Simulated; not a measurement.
Molecule: BPH₃ (charge -1, singlet). 
Coordinates optimised at B3LYP-D3(BJ)/def2-TZVP:
SMILES: [BH-]P
```xyz
5

B     -0.4366    -0.7697    -1.1062
H      0.3490    -1.7016    -1.1904
P      0.1375     0.3107     0.2871
H     -0.9201     1.0489     0.8672
H      0.6912    -0.1591     1.5470
```
Charge -1, spin multiplicity 1.

Computed values are from the program. Conventions: valence correlation only, UHF/UKS for unpaired electrons, spin-orbit terms neglected. No relativistic terms. CBS(X,Y): correlation extrapolated as X^-3; Hartree-Fock from the larger set.

In the largest basis the Hartree-Fock reference is not the lowest determinant (it is unstable), so HF and MP2 rows are strained. 

**Question.** What is the T1 diagnostic at CCSD/def2-QZVPPD?

**Answer.** 0.023.

**Question.** What is the highest harmonic wavenumber at B3LYP-D3(BJ)/def2-TZVP?

**Answer.** 2393 cm⁻¹.

**Question.** What is the total energy at CCSD(T)/CBS(def2-TZVPPD,def2-QZVPPD)?

**Answer.** -367.4532 Eh.

**Question.** What is the entropy, 298 K, 1 atm at B3LYP-D3(BJ)/def2-TZVP?

**Answer.** 60.2 cal/(mol K), RRHO.

**Question.** What is the zero-point energy at B3LYP-D3(BJ)/def2-TZVP, harmonic?

**Answer.** 66.0 kJ/mol.
